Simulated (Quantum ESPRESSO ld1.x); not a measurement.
Bk LIII, configuration [Kr] 4d8 5p1 (not the ground configuration).

Calculated with ld1.x of Quantum ESPRESSO 7.5: Dirac Kohn-Sham, relativistic LDA (MacDonald-Vosko exchange, VWN5 correlation), spin-unpolarised, spherical densities, point nucleus; open shells fill j = l - 1/2 first.

Energy parts (eV):
total: -821319
kinetic: 1049940
electron-nucleus: -2032702
Hartree: 170107
exchange-correlation: -8664

Orbitals (lengths in bohr, moments of r in powers of bohr; r(max) is where P^2 peaks):
orbital,occ.,eigenvalue (eV),r(max),<1/r>
1s1/2,2,-133581,0.0074,135.3
2s1/2,2,-27627.1,0.045,34.59
2p1/2,2,-26768.2,0.032,34.39
2p3/2,4,-21849.5,0.041,24.16
3s1/2,2,-9017.29,0.126,12.61
3p1/2,2,-8637.03,0.117,12.47
3p3/2,4,-7463.60,0.136,9.766
3d3/2,4,-6891.13,0.104,9.650
3d5/2,6,-6658.34,0.108,9.136
4s1/2,2,-4016.57,0.272,5.843
4p1/2,2,-3845.96,0.265,5.744
4p3/2,4,-3468.82,0.297,4.803
4d3/2,4,-3212.60,0.278,4.681
4d5/2,4,-3138.10,0.287,4.499
5p1/2,1,-2162.49,0.495,3.182
5p3/2,0,-2004.41,0.536,2.787

The highest occupied level is 5p1/2 at -2162.5 eV. Summed over all electrons, <r^2> = 2.184 bohr^2, which gives a Langevin (diamagnetic) susceptibility term of -1.73 x 10^-6 cm^3/mol. The density falls to 0.001 e/bohr^3 at r = 1.01 bohr.

Run time: the run behind this took 1 s of wall time on one thread (processor not recorded).
